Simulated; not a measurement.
Harmonic frequencies (cm⁻¹) at PBE0-D4/def2-TZVP from the program: 90, 123, 210, 366, 423, 487, 509, 543, 583, 733, 792, 814, 997, 1019, 1068, 1318, 1388, 1952, 2598, 3099, 3161.

(1) Which molecule is it?
A. `CSC#N`
B. `[GaH2][C]1=NC1`
C. `N=C=C([SiH3])[SeH]`
D. `[Cl][SnH]1[CH2]B[O]1`

## Answers

(1) D.

Wall times of runs on species here: PBE0-D4/def2-TZVP vibrational analysis (4 runs), 74 s to 4.1 min each. They ran on 2 to 4 threads of Arm Neoverse V1 or Intel Xeon at 2.6 GHz (where recorded). Some shared hosts; development build.
